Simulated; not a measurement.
Ionisation ladder of bromine, from Br I to Br XXII. Each ion is in the ground configuration listed by NIST, and IE = E(next ion) - E(this ion). All-electron calculation, non-relativistic Kohn-Sham, TPSS, spin-polarised, spherical densities, point nucleus; open shells are filled with parallel spins first; meta-GGA in the generalised Kohn-Sham scheme. Program: a radial shooting solver on a logarithmic mesh with Libxc functionals.

| species | configuration | E (hartree) | IE, Delta-SCF (eV) | -e(HOMO) (eV) | HOMO | IE, NIST (eV) | kind | error (eV) |
|---|---|---|---|---|---|---|---|---|
| Br I | [Ar] 3d10 4s2 4p5 | -2574.07150 | 11.923 | 7.550 | 4p down | 11.814 | exp. | +0.109 |
| Br II | [Ar] 3d10 4s2 4p4 | -2573.63335 | 21.190 | 16.451 | 4p down | 21.591 | exp. | -0.401 |
| Br III | [Ar] 3d10 4s2 4p3 | -2572.85463 | 35.249 | 29.609 | 4p up | 34.87 | exp. | +0.378 |
| Br IV | [Ar] 3d10 4s2 4p2 | -2571.55927 | 46.902 | 40.992 | 4p up | 47.78 | exp. | -0.880 |
| Br V | [Ar] 3d10 4s2 4p1 | -2569.83565 | 58.876 | 52.873 | 4p up | 59.60 | exp. | -0.719 |
| Br VI | [Ar] 3d10 4s2 | -2567.67201 | 86.178 | 79.663 | 4s | 87.39 | exp. | -1.212 |
| Br VII | [Ar] 3d10 4s1 | -2564.50504 | 102.06 | 95.275 | 4s up | 103.0 | semi-emp. | -1.0 |
| Br VIII | [Ar] 3d10 | -2560.75444 | 193.56 | 176.84 | 3d | 192.6 | exp. | +1.0 |
| Br IX | [Ar] 3d9 | -2553.64111 | 228.17 | 210.58 | 3d down | 224 | theory | +4.2 |
| Br X | [Ar] 3d8 | -2545.25585 | 264.44 | 246.04 | 3d down | 261 | theory | +3.4 |
| Br XI | [Ar] 3d7 | -2535.53788 | 302.24 | 283.09 | 3d down | 301 | theory | +1.2 |
| Br XII | [Ar] 3d6 | -2524.43084 | 341.42 | 321.61 | 3d down | 338 | theory | +3.4 |
| Br XIII | [Ar] 3d5 | -2511.88405 | 395.01 | 373.63 | 3d up | 393 | theory | +2.0 |
| Br XIV | [Ar] 3d4 | -2497.36778 | 438.74 | 416.63 | 3d up | 436 | theory | +2.7 |
| Br XV | [Ar] 3d3 | -2481.24440 | 483.89 | 461.08 | 3d up | 481 | theory | +2.9 |
| Br XVI | [Ar] 3d2 | -2463.46195 | 530.36 | 506.91 | 3d up | 530 | theory | +0.4 |
| Br XVII | [Ar] 3d1 | -2443.97169 | 578.02 | 554.01 | 3d up | 577 | theory | +1.0 |
| Br XVIII | [Ar] | -2422.72977 | 716.67 | 694.57 | 3p | 716 | semi-emp. | +0.4 |
| Br XIX | [Ne] 3s2 3p5 | -2396.39263 | 760.90 | 738.80 | 3p down | 761 | semi-emp. | -0.1 |
| Br XX | [Ne] 3s2 3p4 | -2368.43005 | 804.67 | 782.94 | 3p down | 810 | semi-emp. | -5.1 |
| Br XXI | [Ne] 3s2 3p3 | -2338.85891 | 865.04 | 841.60 | 3p up | 870 | semi-emp. | -5.0 |
| Br XXII | [Ne] 3s2 3p2 | -2307.06940 | 911.89 | 888.49 | 3p up | 921 | semi-emp. | -8.9 |

Reference values: NIST Atomic Spectra Database (exp. = measured, semi-emp. = semi-empirical, theory = theoretical value adopted there). Errors are taken from the NIST values before rounding. The ionisation energy per charge of the ion left behind rises most, in proportion, at Br VIII ([Ar] 3d10), from 14.580 to 24.195 eV. Against the entries that are not theoretical the mean signed error is -0.5 % and the largest -1.9 %. Open shells are spherical and high-spin; term and fine-structure splittings are not resolved.

Cost: 23 timed runs behind this needed 0.08 to 0.15 s of wall time each (median 0.11 s), on one thread (processor not recorded).
